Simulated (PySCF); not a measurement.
Fm (fermium, neutral) across methods

[Rn] 5f11 6d1 7s2, one real determinant (an excited configuration). Computed with PySCF 2.14 in cc-pVDZ-X2C, with the spin-free X2C one-electron Hamiltonian (Gaussian nucleus).

| method | E (hartree) | mean ε 7s α (eV) | mean ε 7s β (eV) | mean ε 6d α (eV) | Σ⟨r²⟩ (bohr²) | ⟨S²⟩ |
| --- | --- | --- | --- | --- | --- | --- |
| UHF | -34718.09082 | -6.577 | -5.788 | -5.134 | 93.81 | 6.008 |
| PBE | -34729.40 | -4.955 | -4.459 | -2.132 | 91.26 | 6.002 |
| LDA | -34709.27 | -5.153 | -4.685 | -2.152 | 90.54 | 6.002 |
| PBE0 | -34728.16 | -5.516 | -5.000 | -2.991 | 91.26 | 6.002 |

(1) Estimate the same row for r2SCAN.

⟨L²⟩ = 40.11 against 72 for a pure L term, so this real determinant mixes terms. Spin-orbit coupling, absent here, splits the open shell strongly.

Answers

(1) E (hartree) = -34727.87; mean ε 7s α (eV) = -5.007; mean ε 7s β (eV) = -4.487; mean ε 6d α (eV) = -2.485; Σ⟨r²⟩ (bohr²) = 91.51; ⟨S²⟩ = 6.005.
